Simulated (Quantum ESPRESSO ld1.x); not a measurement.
Values are calculated unless marked as measured or tabulated.
Q: The aim is neutral lawrencium in [Rn] 5f14 7s2 7p1. What will ld1.x (Quantum ESPRESSO 7.5) do with this input?

```
 &input
    zed=103.0,
    iswitch=1,
    rel=1,
    lsd=1,
    dft='HF',
    config='[Rn] 5f14 7s2 7p1',
    prefix='ld1',
    max_out_wfc=37,
    file_charge='ld1.rho',
 /
```

A: Refused. The program stops in ld1_setup with "HF not implemented yet": ld1.x has no Hartree-Fock; KLI and OEP are its exact-exchange options.

Output (excerpt):

```
     Program LD1 v.7.5 starts

 %%%%%%%%%%%%%%%%%%%%%%%%%%%%%%%%%%%%%%%%%%%%%%%%%%%%%%%%%%%%%%%%%%%%%%%%%%%%%%
     Error in routine ld1_setup (1):
     HF not implemented yet
 %%%%%%%%%%%%%%%%%%%%%%%%%%%%%%%%%%%%%%%%%%%%%%%%%%%%%%%%%%%%%%%%%%%%%%%%%%%%%%

     stopping ...
```

Run on one thread of a shared host, so times are rough (Intel(R) Xeon(R) Processor @ 2.60GHz): 0.43 s of CPU time, 0.7 s wall, peak memory 26 MiB.
